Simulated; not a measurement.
Hs105+, configuration [He] 2s1 (not the ground configuration). All-electron calculation, scalar-relativistic Kohn-Sham, PBEsol, spin-polarised, spherical densities, point nucleus; open shells are filled with parallel spins first (spin-orbit coupling, left out, can overturn this in heavy ions). Program: a radial shooting solver on a logarithmic mesh with Libxc functionals.

Local quantities along the radius. ELF = 1/(1 + alpha^2) is the electron localisation function; alpha = (tau - tau_W)/tau_unif compares the Pauli kinetic energy density with that of the uniform gas (summed over spins); -r V(r) is the screened charge that the Kohn-Sham potential of spin up presents (atomic units); s = |grad rho|/(2 (3 pi^2)^(1/3) rho^(4/3)) is the reduced gradient. tau is taken from the large components.

r (bohr),ELF,alpha,-r V(r),s
0.0004661,1.000,0.0004532,108.0,1.504
0.000509,1.000,0.0004839,107.9,1.429
0.0005603,1.000,0.0005208,107.9,1.353
0.0006118,1.000,0.0005583,107.9,1.288
0.0006734,1.000,0.0006037,107.9,1.223
0.0007354,1.000,0.0006503,107.9,1.168
0.0008095,1.000,0.0007072,107.9,1.113
0.0008839,1.000,0.0007660,107.8,1.067
0.0009653,1.000,0.0008323,107.8,1.024
0.001063,1.000,0.0009146,107.8,0.9812
0.00116,1.000,0.001001,107.8,0.9458
0.001277,1.000,0.001110,107.8,0.9108
0.001395,1.000,0.001225,107.7,0.8820
0.001535,1.000,0.001372,107.7,0.8539
0.001676,1.000,0.001531,107.7,0.8311
0.001831,1.000,0.001717,107.6,0.8112
0.002015,1.000,0.001959,107.6,0.7925
0.0022,1.000,0.002227,107.5,0.7782
0.002422,1.000,0.002582,107.5,0.7657
0.002645,1.000,0.002980,107.4,0.7570
0.002911,1.000,0.003518,107.4,0.7506
0.003179,1.000,0.004136,107.3,0.7476
0.003472,1.000,0.004910,107.3,0.7475
0.003821,1.000,0.005992,107.2,0.7508
0.004173,1.000,0.007280,107.2,0.7571
0.004593,1.000,0.009131,107.1,0.7679
0.005016,1.000,0.01140,107.0,0.7816
0.005521,1.000,0.01476,106.9,0.8012
0.006029,1.000,0.01900,106.9,0.8238
0.006584,0.999,0.02488,106.8,0.8513
0.007247,0.999,0.03407,106.7,0.8875
0.007914,0.998,0.04634,106.7,0.9271
0.008711,0.996,0.06626,106.6,0.9780
0.009513,0.991,0.09385,106.5,1.032
0.01047,0.981,0.1402,106.4,1.100
0.01143,0.959,0.2062,106.3,1.169
0.01249,0.914,0.3072,106.3,1.245
0.01374,0.814,0.4773,106.2,1.329
0.01501,0.666,0.7084,106.1,1.401
0.01652,0.474,1.054,106.0,1.459
0.01804,0.330,1.424,106.0,1.476
0.01986,0.242,1.771,105.9,1.436
0.02169,0.220,1.882,105.9,1.339
0.02368,0.254,1.713,105.8,1.200
0.02607,0.370,1.305,105.8,1.045
0.02846,0.552,0.9013,105.8,0.9415
0.03133,0.766,0.5529,105.8,0.8967
0.03421,0.897,0.3389,105.7,0.9211
0.03766,0.963,0.1952,105.7,1.010
0.04113,0.986,0.1174,105.7,1.142
0.04491,0.995,0.07094,105.6,1.319
0.04943,0.998,0.04129,105.6,1.569
0.05398,0.999,0.02535,105.5,1.864
0.05942,1.000,0.01500,105.5,2.280
0.06489,1.000,0.009331,105.4,2.785
0.07142,1.000,0.005581,105.4,3.527
0.07799,1.000,0.003491,105.4,4.468
0.08517,1.000,0.002182,105.4,5.783
0.09375,1.000,0.001303,105.3,7.877
0.1024,1.000,0.0008091,105.3,10.76
0.1127,1.000,0.0004774,105.2,15.63
0.1231,1.000,0.0002918,105.2,22.81
0.1355,1.000,0.0001685,105.1,35.92
0.1479,1.000,0.0001005,105.1,56.81

On this mesh the ELF has minima near r = 0.022 bohr, which separate the shells.

Run time: the run behind this needed 0.05 s on one thread of Arm Neoverse V2. The host was shared with other jobs, which can slow a run.
